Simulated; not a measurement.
The same substitution along the group B, Al, Ga, In.

Gas-phase electronic energies from the program, PBE0-D4/def2-TZVP geometries. CCSD(T)/CBS adds triple-zeta CCSD(T) − MP2 to the extrapolated MP2 energy (def2 sets, frozen cores). This one scheme is used for every species. Functionals use def2-TZVPP. B3LYP here is the variant with VWN-RPA as its local correlation; programs differ in this. Elements past krypton have def2 core potentials. For Ga, In outer-core shells are correlated without core-valence functions, which leaves a few kJ/mol of doubt a bond. Scalar relativity is left out up to krypton.

```json
{"reaction": "`BNC` + `[SiH3]N[SiH3]` → `CN([SiH3])[SiH3]` + `BN`", "CCSD/CBS(def2) (kJ/mol)": "12", "B3LYP-D4 (kJ/mol)": "9", "B2PLYP (kJ/mol)": "13", "CCSD(T)/CBS(def2) (kJ/mol)": "11"}
{"reaction": "`C[NH][AlH2]` + `[SiH3]N[SiH3]` → `CN([SiH3])[SiH3]` + `[NH2][AlH2]`", "CCSD/CBS(def2) (kJ/mol)": "-2", "B3LYP-D4 (kJ/mol)": "-2", "B2PLYP (kJ/mol)": "1", "CCSD(T)/CBS(def2) (kJ/mol)": "-3"}
{"reaction": "`C[NH][GaH2]` + `[SiH3]N[SiH3]` → `CN([SiH3])[SiH3]` + `[NH2][GaH2]`", "CCSD/CBS(def2) (kJ/mol)": "1", "B3LYP-D4 (kJ/mol)": "1", "B2PLYP (kJ/mol)": "3", "CCSD(T)/CBS(def2) (kJ/mol)": "1"}
{"reaction": "`C[NH][InH2]` + `[SiH3]N[SiH3]` → `CN([SiH3])[SiH3]` + `[NH2][InH2]`", "CCSD/CBS(def2) (kJ/mol)": "0", "B3LYP-D4 (kJ/mol)": "-1", "B2PLYP (kJ/mol)": "1", "CCSD(T)/CBS(def2) (kJ/mol)": "-1"}
```

Largest T1 diagnostic: 0.016, for `C[NH][InH2]`.

Wall-clock times of runs on species here (6 to 13 atoms): PBE0-D4/def2-TZVPP single point (10 runs), 0.45 to 4.3 s each; B3LYP-D4/def2-TZVPP single point (10 runs), 0.6 to 7 s each; PBE0-D4/def2-TZVP relaxation (10 runs), 2.3 to 63 s each; PBE0-D4/def2-TZVP vibrational analysis (10 runs), 9 s to 2.8 min each. They ran on 2 to 4 threads of various AMD EPYC, Arm Neoverse and Intel Xeon processors (where recorded). Some hosts were shared, and the program was a development build.
